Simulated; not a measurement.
Values are calculated unless marked as measured or tabulated.
Species: Ra46+. Configuration: [Kr] 4d6. Level of theory: scalar-relativistic Kohn-Sham, PBE, spin-polarised, spherical densities, point nucleus; open shells are filled with parallel spins first (spin-orbit coupling, left out, can overturn this in heavy ions) (a radial shooting solver on a logarithmic mesh with Libxc functionals).

Radial electron density D(r) = 4 pi r^2 rho(r):

| r (bohr) | D(r) (e/bohr) | spin D(r) |
|---|---|---|
| 0.002031 | 43.54 | -0.000714 |
| 0.002309 | 50.39 | -0.000818 |
| 0.002603 | 57.44 | -0.000923 |
| 0.002958 | 65.55 | -0.00104 |
| 0.003362 | 74.18 | -0.00116 |
| 0.003821 | 83.12 | -0.00127 |
| 0.004343 | 92.12 | -0.00138 |
| 0.004936 | 100.8 | -0.00146 |
| 0.00561 | 108.9 | -0.00151 |
| 0.006377 | 115.8 | -0.00149 |
| 0.00719 | 120.8 | -0.00138 |
| 0.008171 | 124.3 | -0.00108 |
| 0.009287 | 125.5 | -0.000446 |
| 0.01056 | 124.5 | 0.000792 |
| 0.012 | 121.6 | 0.00317 |
| 0.01363 | 117.6 | 0.00767 |
| 0.0155 | 113.6 | 0.0161 |
| 0.01761 | 111.1 | 0.0317 |
| 0.01986 | 111.4 | 0.0576 |
| 0.02257 | 115.8 | 0.106 |
| 0.02565 | 124.7 | 0.190 |
| 0.02916 | 137.3 | 0.330 |
| 0.03314 | 151.3 | 0.556 |
| 0.03766 | 163.3 | 0.907 |
| 0.0428 | 169.8 | 1.42 |
| 0.04865 | 168.6 | 2.15 |
| 0.05485 | 160.5 | 3.01 |
| 0.06234 | 147.6 | 4.10 |
| 0.07085 | 136.1 | 5.21 |
| 0.08053 | 131.5 | 6.11 |
| 0.09153 | 136.2 | 6.47 |
| 0.104 | 146.9 | 5.98 |
| 0.1182 | 155.2 | 4.54 |
| 0.1344 | 152.0 | 2.45 |
| 0.1515 | 135.1 | 0.646 |
| 0.1722 | 107.0 | -0.0230 |
| 0.1957 | 79.73 | 1.54 |
| 0.2224 | 63.69 | 5.45 |
| 0.2528 | 60.90 | 10.5 |
| 0.2873 | 63.93 | 14.6 |
| 0.3266 | 62.45 | 15.9 |
| 0.3712 | 51.64 | 13.9 |
| 0.4185 | 35.85 | 10.1 |
| 0.4756 | 19.53 | 5.76 |
| 0.5406 | 8.343 | 2.60 |
| 0.6144 | 2.740 | 0.910 |
| 0.6983 | 0.6732 | 0.240 |
| 0.7936 | 0.1196 | 0.0459 |
| 0.902 | 0.01482 | 0.00612 |
| 1.025 | 0.001225 | 0.000545 |

D(r) has 4 maxima, at r = 0.00936, 0.0449, 0.123, 0.301 bohr, and minima at 0.0185, 0.0805, 0.245 bohr, inside which lie 1.85, 10.95, 29.25 electrons.

Run time: the calculation behind this took 0.2 s (wall time) on one thread (processor not recorded).
